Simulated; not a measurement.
Cartesian coordinates in Å:
```
C -1.870 0.716 -2.579
C -0.954 0.340 -1.521
N -0.228 0.042 -0.683
B 1.345 -0.508 1.916
O 2.433 0.176 1.449
O 1.255 -1.859 1.728
O 0.384 0.148 2.635
H -2.536 1.509 -2.234
H -1.315 1.074 -3.446
H -2.472 -0.144 -2.877
H 2.997 -0.382 0.912
H 0.421 -2.206 2.052
H 0.540 1.094 2.648
```

Charge 0, multiplicity 1. The bonds changed during the relaxation, so this is another structure than the one it started from.

**Question.** List the PBE0/def2-TZVPP orbital energies in eV. (Best estimate.)

**Answer.** The program gave: Occupied: -522.26, -522.25, -522.25, -391.39, -279.68, -279.40, -185.38, -28.88, -27.67, -27.66, -25.60, -21.97, -15.51, -14.66, -14.66, -14.65, -13.22, -13.22, -11.28, -10.31, -10.30, -10.28, -10.00, -9.57, -9.57, -8.72, -8.71. Lowest empty: 0.77, 0.84, 0.84, 1.24, 2.38, 2.40, 3.11, 3.12.
